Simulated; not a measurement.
Reactions of CH5BOSi (`[SiH3]C1BO1`).

Program: an electronic-structure code. Geometries: PBE0-D4/def2-TZVP. ΔE: electronic, gas phase. CCSD(T)/CBS is the MP2 limit (def2-TZVPP, def2-QZVPP) plus CCSD(T) − MP2 in def2-TZVPP, frozen cores. This one scheme is used for every species. Each species was taken in one conformer, which may not be the lowest.

(1) Order these by ΔE at CCSD(T)/CBS, lowest first. (Best estimate.)
A. `[SiH3]C1BO1` + `[OH][Al]([OH])[F]` → `[OH][Al]([F])[O][SiH3]` + `B1CO1`
B. `[SiH3]C1BO1` + H₂O → silanol + `B1CO1`
C. `[SiH3]C1BO1` + `N=C1OCO1` → `N=C1OC([SiH3])O1` + `B1CO1`
D. `[SiH3]C1BO1` + `CSC(C)S` → `CSC([SiH3])S` + `CC1BO1`
E. `[SiH3]C1BO1` + `C#CN` → `C#CN[SiH3]` + `B1CO1`
F. `[SiH3]C1BO1` + `C#CSC` → `C#CS[SiH3]` + `CC1BO1`

Largest T1 diagnostic: 0.016, for `B1CO1`.

## Answers

(1) A (-111.8 kJ/mol), B (-85.9 kJ/mol), F (-74.8 kJ/mol), E (-54.7 kJ/mol), D (-5.4 kJ/mol), C (+16.9 kJ/mol).

Wall times of runs on species here: CCSD(T)/def2-QZVPP single point (2 runs), 1.4 s to 2.9 min each. They ran on 2 threads (processor not recorded). Development build of the program.
